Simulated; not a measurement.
Reactions of C2H4FNSi (`C[SiH](F)C#N`).

Isolated molecules relaxed with PBE0-D4/def2-TZVP; ΔE leaves out vibrations. CCSD(T)/CBS adds triple-zeta CCSD(T) − MP2 to the extrapolated MP2 energy (def2 sets, frozen cores). This one scheme is used for every species. For Ge, Se outer-core shells are correlated without core-valence functions, which leaves a few kJ/mol of doubt a bond. Scalar relativity is left out up to krypton. Each species was taken in one conformer, which may not be the lowest.

(1) Order these by ΔE at CCSD(T)/CBS, lowest first. (An estimate is asked.)
A. `C[SiH](F)C#N` + `CCO` → `CCO[SiH](C)F` + `C#N`
B. `C[SiH](F)C#N` + `[NH2][Ge][SH]` → `C[SiH](S)C#N` + `[NH2][Ge][F]`
C. `C[SiH](F)C#N` + CH₃OH → `CO[SiH](F)C#N` + CH₄
D. `C[SiH](F)C#N` + `O=CO` → `N#COC=O` + `C[SiH2]F`
E. `C[SiH](F)C#N` + H₂Se → `C[SiH](F)[SeH]` + `C#N`
F. `C[SiH](F)C#N` + `[SH][GeH3]` → `N#C[S][GeH3]` + `C[SiH2]F`
G. `C[SiH](F)C#N` + `N[SiH](Cl)Cl` → `C[SiH](F)N[SiH](Cl)Cl` + `C#N`

Largest T1 diagnostic: 0.017, for `N#COC=O`.

## Answers

(1) C (-112.6 kJ/mol), A (-74.5 kJ/mol), G (-37.5 kJ/mol), E (-27.4 kJ/mol), B (+58.3 kJ/mol), F (+76.5 kJ/mol), D (+172.1 kJ/mol).

Wall times of runs on species here: PBE0-D4/def2-TZVP vibrational analysis (16 runs), 1.7 s to 3.3 min each. They ran on 2 to 4 threads of various AMD EPYC and Arm Neoverse processors (where recorded). Some shared hosts; development build.
